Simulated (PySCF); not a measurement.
1,4-dioxane (C4H8O2), SMILES C1COCCO1, in the twist-boat conformer (D2, no centre of inversion), not the chair that the molecule normally takes.

The structure is a stationary point at PBE0-D3(BJ)/def2-SVP. Only the twist-boat was computed; the states and oscillator strengths below are not those of the chair.

All values below come from TDDFT-PBE/def2-SVPD (PySCF 2.14.0).

Vertical excitations.  State labels are in the point group D2.

```json
[
 {"state": "S1", "symmetry": "B3", "energy (eV)": "5.63", "λ (nm)": "220", "f": "0.001", "main pairs": "HOMO→LUMO 100 %"},
 {"state": "S2", "symmetry": "B1", "energy (eV)": "6.01", "λ (nm)": "206", "f": "0.008", "main pairs": "HOMO−1→LUMO 100 %"},
 {"state": "S3", "symmetry": "B2", "energy (eV)": "6.38", "λ (nm)": "194", "f": "0.001", "main pairs": "HOMO→LUMO+1 100 %"},
 {"state": "S4", "symmetry": "A", "energy (eV)": "6.39", "λ (nm)": "194", "f": "0.000", "main pairs": "HOMO→LUMO+2 100 %"},
 {"state": "S5", "symmetry": "B3", "energy (eV)": "6.69", "λ (nm)": "185", "f": "0.001", "main pairs": "HOMO→LUMO+3 99 %"},
 {"state": "S6", "symmetry": "A", "energy (eV)": "6.76", "λ (nm)": "183", "f": "0.000", "main pairs": "HOMO−2→LUMO 79 %, HOMO−1→LUMO+1 21 %"},
 {"state": "S7", "symmetry": "A", "energy (eV)": "6.76", "λ (nm)": "183", "f": "0.000", "main pairs": "HOMO−1→LUMO+1 79 %, HOMO−2→LUMO 21 %"},
 {"state": "S8", "symmetry": "B2", "energy (eV)": "6.77", "λ (nm)": "183", "f": "0.013", "main pairs": "HOMO−1→LUMO+2 100 %"},
 {"state": "S9", "symmetry": "B1", "energy (eV)": "6.78", "λ (nm)": "183", "f": "0.002", "main pairs": "HOMO→LUMO+4 100 %"},
 {"state": "S10", "symmetry": "B1", "energy (eV)": "7.10", "λ (nm)": "175", "f": "0.009", "main pairs": "HOMO−1→LUMO+3 98 %"},
 {"state": "T1", "symmetry": "B3", "energy (eV)": "5.55", "λ (nm)": "223", "f": "0", "main pairs": "HOMO→LUMO 100 %"},
 {"state": "T2", "symmetry": "B1", "energy (eV)": "5.94", "λ (nm)": "209", "f": "0", "main pairs": "HOMO−1→LUMO 100 %"},
 {"state": "T3", "symmetry": "B2", "energy (eV)": "6.25", "λ (nm)": "198", "f": "0", "main pairs": "HOMO→LUMO+1 99 %"},
 {"state": "T4", "symmetry": "A", "energy (eV)": "6.32", "λ (nm)": "196", "f": "0", "main pairs": "HOMO→LUMO+2 99 %"}
]
```
Triplets are in the Tamm–Dancoff approximation, which puts them higher than full response would, so one can lie above its singlet here.
